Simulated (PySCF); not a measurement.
The numbers below are computed, except where a source is named.
SiGeH3NO2F3

SiGeH3NO2F3 is a small molecule (built as: Ge site whose three back bonds go to OH, NH2, OSiF3), neutral, doublet. The structure, one conformer, was relaxed in the gas phase by PBE0-D3(BJ)/def2-SVP. No frequency run checks that it is a minimum.

SMILES: [NH2][Ge]([OH])[O][Si](F)(F)F

```xyz
11

Ge   -0.930    0.910   -0.558
O    -2.434    0.039   -0.926
N     0.297    0.166   -1.688
O    -0.356    0.381    1.081
Si    0.952   -0.426    1.551
F     2.225   -0.019    0.655
F     0.800   -2.011    1.444
F     1.317   -0.085    3.066
H    -3.189    0.362   -0.419
H     1.265    0.431   -1.515
H     0.085    0.223   -2.682
```
(Å; atoms numbered from 1)

EPR values by unrestricted B3LYP, IGLO-III on F N O Si, def2-TZVP-core on Ge, pcH-1 on H (-core: s and p functions uncontracted, three tight s functions added).

**Question.** Predict g and the largest hyperfine couplings. Where does the spin sit?

**Answer.** g = 1.9933, 2.0012, 2.0025. The spin sits on Ge1 (64 %, bonded to 1 N + 2 O) by Mulliken populations.
| atom | isotope | isotropic (MHz) | dipolar, principal values (MHz) |
| --- | --- | --- | --- |
| Ge1 | 73Ge | -408.9 | -41.5, 19.8, 21.7 |
| O4 | 17O | -92.8 | -18.7, 9.2, 9.5 |
| O2 | 17O | -22.8 | -48.7, 23.9, 24.8 |
| N3 | 14N | 10.3 | -11.9, -11.9, 23.8 |
| Si5 | 29Si | -30.6 | -3.4, 1.5, 1.9 |
| H10 | 1H | -16.6 | -14.5, -3.3, 17.8 |

**Question.** How do the isotropic couplings move with BHandHLYP?

**Answer.** Ge1 -408.9 to -431.6 MHz, O4 -92.8 to -92.7 MHz, O2 -22.8 to -26.8 MHz, N3 10.3 to 13.4 MHz.

Hyperfine couplings lack scalar relativity, which matters from Cu on.

The 2 runs behind this took 9.7 min in all, one thread each of Intel Xeon Platinum 8259CL on a shared host, launched as `OMP_NUM_THREADS=1 python cluster_run.py task.json out`.
